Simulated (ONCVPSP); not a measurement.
Configuration tests for uranium (ONCV)

| Quantity | Value |
| --- | --- |
| Element | uranium (U) |
| Generator | ONCVPSP 4.0.1 |
| Type | optimised norm-conserving Vanderbilt (ONCV) |
| Functional | revPBE |
| Relativity | scalar-relativistic |
| Frozen core | [Xe] 4f14 5d10 6s2 |
| Valence charge | 12 |
| Reference configuration | 5f3 6p6 6d1 7s2 |
| Partial waves | 7s: rc 3.00 bohr, ncon 4, nbas 8, qcut 1.9 1/bohr, 2 projectors, debl 3.6 Ha; 6p: rc 2.75 bohr, ncon 4, nbas 8, qcut 4.5 1/bohr, 2 projectors, debl 3.7 Ha; 6d: rc 4.00 bohr, ncon 3, nbas 8, qcut 4.3 1/bohr, 2 projectors, debl 1.3 Ha; 5f: rc 1.35 bohr, ncon 4, nbas 8, qcut 7.6 1/bohr, 2 projectors, debl 3.8 Ha |
| Local potential | polynomial inside 0.85 bohr (lpopt 5, dvloc0 3 Ha) |
| Core correction | Teter function, fcfact 2.5, rcfact 1.05 |

Energies are relative to the spin-unpolarised reference configuration 5f3 6p6 6d1 7s2; without spin polarisation the order of configurations can differ from experiment. Not all tests gave a result: 1 of 4 tests not solved or not reliable.

```tsv
valence configuration	charge	ΔE all-electron (eV)	error AE − PS (meV)
5f3 6p6 6d1 7s1	+1	6.628	-6.7
5f3 6p6 6d1 7s0	+2	18.541	-24
5f3 6p5 6d1 7s2	+1	27.559	-106
```

Note: ghosts flagged at negative energy: s at -542.8 eV, s at -102.2 eV, p at -199.4 eV, d at -51.6 eV; GHOST(+) flagged for s at 97.5 eV. A true bound ghost makes a file unfit for plane-wave use.

The ONCVPSP run behind this took 15 s (wall time) on one thread (processor not recorded). The command was `oncvpsp.x < U.dat > U.out`.
